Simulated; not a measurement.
The aim was a calculation of AsF3, triplet, geometry from GFN2-xTB (a higher spin typed on purpose: for a closed-shell molecule this is an excited state) with B3LYP/6-31G*.

The input:
Input:
```yaml
crystal:
  periodic: [false, false, false]
  atoms:
    - {symbol: F, position_ang: [-1.75854617, -0.86921053, 0.20925575]}
    - {symbol: As, position_ang: [0.07555063, -0.21534643, 0.07876260]}
    - {symbol: F, position_ang: [1.94209977, 0.34601691, -0.01789853]}
    - {symbol: F, position_ang: [-0.46057259, 1.31279719, -0.48015343]}
basis:
  gaussian:
    orbitals: 6-31G*
hamiltonian:
  xc: b3lyp
```

Output, abridged:

```
Functional definition: B3LYP
706 factors; integrals over basis functions are off by at most 6.7e-4 eV
mean field evaluation 1: about -68977.6418 eV, gradient 6.2e1 eV
mean field evaluation 2: about -68927.2682 eV, gradient 1.7e2 eV
mean field evaluation 4: about -68984.2869 eV, gradient 9.8e0 eV
mean field evaluation 8: about -68984.4651 eV, gradient 7.1e-1 eV
mean field evaluation 16: about -68984.4659 eV, gradient 1.3e-5 eV
mean field -68984.46594296 eV, -2535.1323640534 hartree, gradient 1.1e-5 eV, S^2 0.000000; 0 other end points of the search recorded, 0 dependent functions left out
reference -68984.46612123 eV, -2535.1323706045 hartree; 30, 30 occupied and 50, 50 virtual orbitals, 706 factors
Total energy: -68984.46612123 eV, -2535.1323706045 hartree
```

### Question
What went wrong, and how is it mended?

### Answer
The magnetization block was left out for an open shell. The run ends without an error, but with the wrong result: -2535.13237 Eh against -2535.06451 Eh for the correct input (-42.58 kcal/mol). Signs: <S^2> 0.00 in place of 2.01. Mend: spin_polarized with the unpaired electrons.
```diff
   xc: b3lyp
+magnetization: {spin_polarized: true, initial_magnetization: 2}
```
